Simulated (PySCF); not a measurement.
`C[Se]/C1=C/CC/C=C\CC1`, C9H14Se

Geometry:
```tsv
atom	x (Å)	y (Å)	z (Å)
C1	3.557	-0.310	-0.917
Se2	2.461	1.268	-0.704
C3	0.867	0.508	0.004
C4	0.704	-0.799	0.262
C5	-0.567	-1.429	0.765
C6	-1.684	-1.558	-0.302
C7	-2.733	-0.482	-0.239
C8	-2.566	0.818	-0.509
C9	-1.291	1.491	-0.935
C10	-0.206	1.552	0.169
H11	3.082	-1.021	-1.607
H12	3.744	-0.788	0.054
H13	4.511	0.027	-1.345
H14	1.532	-1.486	0.067
H15	-0.320	-2.433	1.143
H16	-0.965	-0.869	1.628
H17	-1.214	-1.572	-1.302
H18	-2.181	-2.533	-0.186
H19	-3.733	-0.800	0.081
H20	-3.440	1.469	-0.389
H21	-0.862	0.978	-1.814
H22	-1.525	2.513	-1.264
H23	-0.680	1.438	1.158
H24	0.258	2.552	0.172
```

Method: PySCF 2.14.0, TDDFT CAM-B3LYP/def2-SVP circular dichroism and optical rotation, one conformer, gas phase. Geometry: PBE0-D3(BJ)/def2-SVP.

The calculation is non-relativistic, which matters for the atoms heavier than Zn. States above about 6.8 eV (minus the energy of the highest occupied orbital) lie near or above the ionisation threshold and depend on the basis. No stereocentre is labelled: unless the shape is locked (an allene, a helicene, a hindered biaryl), the mirror image is equally populated and a measured rotation or CD is zero.

**Question.** Draw the ECD and absorption spectra from the lowest 12 states, each a Gaussian of half-width 0.3 eV at 1/e height.

**Answer.** 
| E (eV) | λ (nm) | Δε (L mol⁻¹ cm⁻¹) | ε (L mol⁻¹ cm⁻¹) |
| --- | --- | --- | --- |
| 4.50 | 276 | -0.14 | 1.55 |
| 4.65 | 267 | -0.59 | 6.69 |
| 4.80 | 258 | -1.50 | 21.9 |
| 4.95 | 251 | -2.55 | 91.2 |
| 5.10 | 243 | -4.17 | 477 |
| 5.25 | 236 | -9.85 | 1880 |
| 5.40 | 230 | -22.11 | 4670 |
| 5.55 | 224 | -33.00 | 7070 |
| 5.70 | 218 | -30.66 | 6580 |
| 5.85 | 212 | -18.81 | 4100 |
| 6.00 | 207 | -9.81 | 2700 |
| 6.15 | 202 | -2.57 | 3200 |
| 6.30 | 197 | +11.63 | 4240 |
| 6.45 | 192 | +27.68 | 4760 |
| 6.60 | 188 | +32.26 | 4720 |
| 6.75 | 184 | +24.47 | 4160 |
| 6.90 | 180 | +11.77 | 3160 |
| 7.05 | 176 | -0.26 | 2810 |
| 7.20 | 172 | -6.48 | 4670 |
| 7.35 | 169 | +0.92 | 8530 |
| 7.50 | 165 | +27.64 | 12200 |

Δε uses R in velocity form, ε uses f in length form. Only the states computed contribute, so the short-wavelength end is incomplete.

The PySCF run behind this (24 atoms in its input) took 3.6 min on one thread of Arm Neoverse V2, with a peak memory of 1.3 GiB. The host was shared with other jobs, which can slow a run.
